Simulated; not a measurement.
Isolated molecules relaxed with PBE0-D4/def2-TZVP; ΔE leaves out vibrations. CCSD(T)/CBS adds triple-zeta CCSD(T) − MP2 to the extrapolated MP2 energy (def2 sets, frozen cores). Functionals use def2-TZVPP. B3LYP here is the variant with VWN-RPA as its local correlation; programs differ in this. One conformer a species, not always the lowest.

`C[SiH2]C[SiH2]F` + `C[CH2][AlH2]` → `F[SiH2][CH2][AlH2]` + `CC[SiH2]C`  (redistribution)

```tsv
level	ΔE (kJ/mol)	difference from CCSD(T)/CBS
PBE-D4	-14.0	2.0
r2SCAN-D4	-15.6	0.4
PBE0-D4	-14.4	1.6
B3LYP-D4	-13.2	2.8
ωB97X-V	-14.3	1.7
ωB97M-V	-14.3	1.7
B2PLYP	-15.7	0.3
PBE	-15.2	0.8
r2SCAN	-15.9	0.1
PBE0	-15.6	0.4
B3LYP	-15.2	0.8
HF/def2-TZVPP	-15.9	0.1
MP2/def2-TZVPP	-16.7	-0.7
SCS-MP2/def2-TZVPP	-16.2	-0.2
CCSD/def2-TZVPP	-16.0	0.0
CCSD(T)/def2-TZVPP	-16.1	-0.1
HF/def2-QZVPP	-16.2	-0.2
MP2/def2-QZVPP	-16.7	-0.7
SCS-MP2/def2-QZVPP	-16.3	-0.3
HF/CBS(def2)	-16.2	-0.2
MP2/CBS(def2)	-16.6	-0.6
CCSD/CBS(def2)	-15.9	0.1
CCSD(T)/CBS	-16.0	0
```

Largest T1 diagnostic among the species: 0.011.

CCSD(T)/CBS has its own doubt, a few kJ/mol and more with outer-core shells, so smaller differences from it don't rank the levels.

Wall-clock times of runs on species here (10 to 14 atoms): PBE-D4/def2-TZVPP single point (4 runs), 1.7 to 3.8 s each; PBE0-D4/def2-TZVP vibrational analysis (3 runs), 58 s to 2.9 min each. They ran on 2 to 4 threads of Arm Neoverse V1 or Intel Xeon Platinum 8488C (where recorded). Some hosts were shared with other jobs. The program was a development build.
